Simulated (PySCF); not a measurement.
NICS in rings of unrelated molecules.

NICS is the negative of the GIAO shielding at a point without a nucleus: at the ring centre (0) and 1 Å above and below it (1); zz is the component along the ring normal. Level: GIAO PBE0/pcSseg-1 (PySCF, non-relativistic, gas phase) on the GFN2-xTB geometries, one conformer each. Atom numbers follow the mapped SMILES.

**Question.** Order these rings by mean NICS(1)zz, lowest (most negative) first (ppm).
A. ring C2–C3–C4–Si10 in `[CH2:1]=[C:2]1[CH2:3][C@:4]([C:5]#[N:6])([C:7](=[CH2:8])[CH3:9])[SiH2:10]1`
B. ring Si2–C3–O4–C5–Si6–N8 in `[NH2:1][Si@@H:2]1[CH2:3][O:4][CH2:5][Si@@H:6]([OH:7])[NH:8]1`
C. ring Si4–O5–C6–C7–C9–O10 in `[CH3:1][CH2:2][O:3][Si@H:4]1[O:5][CH2:6][C@H:7]([F:8])[CH2:9][O:10]1`
D. ring N2–C3–N4–C6–C7 in `[CH3:1][n:2]1[cH:3][n+:4]([CH3:5])[cH:6][c:7]1[CH2:8][SiH3:9]` (charge +1)
E. ring C3–Si5–C6–Si7–C8 in `[CH:1]#[C:2][C@@:3]1([Cl:4])[SiH2:5][CH2:6][SiH2:7][C@H:8]1[F:9]`
F. ring C3–C4–C5–C6–C10–C11 in `[F:1][CH2:2][c:3]1[cH:4][cH:5][c:6]([CH:7]([F:8])[F:9])[cH:10][cH:11]1`
G. ring C2–C3–C4–C5–P6 in `[CH3:1][c:2]1[cH:3][cH:4][cH:5][p:6]1[P:7]([CH3:8])[CH3:9]`

**Answer.** F (-28.4), D (-25.5), G (-12.5), E (-4.6), C (2.5), A (3.5), B (4.8).

```tsv
SMILES	ring	NICS(0)	NICS(1)	NICS(1)zz	HOMA	rms pucker (Å)	ring atoms with four or more neighbours
FCc1ccc(C(F)F)cc1	6-membered carbocycle; formal bonds all aromatic	-8.7	-11.4	-28.4	1.00	0.00	0
Cn1c[n+](C)cc1C[SiH3]	5-membered ring with 2 N; formal bonds all aromatic	-13.0	-9.9	-25.5	0.94	0.00	0
Cc1cccp1P(C)C	5-membered ring with P; bonds drawn aromatic by RDKit's count	-4.4	-6.1	-12.5	0.18	0.03	0
C#C[C@@]1(Cl)[SiH2]C[SiH2][C@H]1F	5-membered ring with 2 Si; formal bonds all single	-4.3	-4.4	-4.6	–	0.21	5
CCO[Si@H]1OC[C@H](F)CO1	6-membered ring with 2 O and Si; formal bonds all single	-3.1	-1.7	2.5	–	0.20	4
C=C1C[C@](C#N)(C(=C)C)[SiH2]1	4-membered ring with Si; formal bonds all single	1.5	-1.1	3.5	–	0.07	3
N[Si@@H]1COC[Si@@H](O)N1	6-membered ring with N, O and 2 Si; formal bonds all single	-0.9	-0.8	4.8	–	0.23	4
```

NICS(0) gives another order. The isotropic NICS(1) gives the same order. HOMA uses Krygowski's 1993 parameters; it is left out where a ring has a four-coordinate atom, a triple bond, no multiple bond or a kind of bond without parameters. NICS(1) and NICS(1)zz are means over the two faces.

Time and hardware: 7 timed runs behind this (PBE0/pcSseg-1 NMR shielding; inputs of 17 to 22 atoms) needed 51 s to 2.9 min of wall time each (median 1.9 min), on one thread of various Arm Neoverse and Intel Xeon processors (where recorded). Some hosts were shared, so the times are rough.
